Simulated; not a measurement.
(Me)2Ti(OSiH2)2O (C₂H₁₀O₃Si₂Ti). The state is a singlet with charge 0. Geometry PBE-D4/def2-SVP, basis def2-TZVP.

```xyz
18

Ti   -0.174   -0.569   -0.415
C    -0.371   -2.522    0.254
C    -0.552   -0.508   -2.452
O     1.476    0.062   -0.052
Si    1.997    1.363    0.888
O     0.645    2.117    1.533
Si   -1.013    1.868    1.456
O    -1.298    0.525    0.475
H    -1.416   -2.860    0.077
H     0.323   -3.165   -0.331
H    -0.134   -2.626    1.333
H     0.196   -1.142   -2.977
H    -0.505    0.522   -2.861
H    -1.569   -0.922   -2.633
H     2.853    0.853    2.006
H     2.733    2.338    0.021
H    -1.661    3.073    0.845
H    -1.531    1.593    2.834
```

```json
{"run": "A", "HOMO (eV)": "-6.60", "LUMO (eV)": "-2.60"}
{"run": "B", "HOMO (eV)": "-6.27", "LUMO (eV)": "-2.77"}
{"run": "C", "HOMO (eV)": "-7.71", "LUMO (eV)": "-1.61"}
{"run": "D", "HOMO (eV)": "-7.93", "LUMO (eV)": "-1.49"}
{"run": "E", "HOMO (eV)": "-7.47", "LUMO (eV)": "-1.90"}
```

B3LYP takes the VWN-RPA correlation.

Q: The runs used B3LYP, PBE, PBE0, r2SCAN, r2SCAN0. Estimate which is which.

A: A r2SCAN (0 % exact exchange); B PBE (0 % exact exchange); C PBE0 (25 % exact exchange); D r2SCAN0 (25 % exact exchange); E B3LYP (20 % exact exchange). Exact exchange lowers occupied and raises empty levels; among semilocal functionals meta-GGAs tend to open the gap a little, and such runs are hard to tell apart. The gap grows from 3.50 eV (PBE) to 6.44 eV (r2SCAN0).

Cost: 5 timed runs behind this (inputs of 18 atoms) needed 4.9 to 9 s of wall time each (median 9 s), on one NVIDIA H100 GPU, with 2 threads of AMD EPYC 7R13. Of these: PBE-D4/def2-TZVP single point, 4.9 s. Launch command: `dft run in.yaml --threads 2 --pin off --events-out ev --progress --plain --max-ram 32768MiB --backend cuda --devices 0, --max-vram 18GiB`. The hosts and some GPUs were shared with other jobs. The program was a development build.
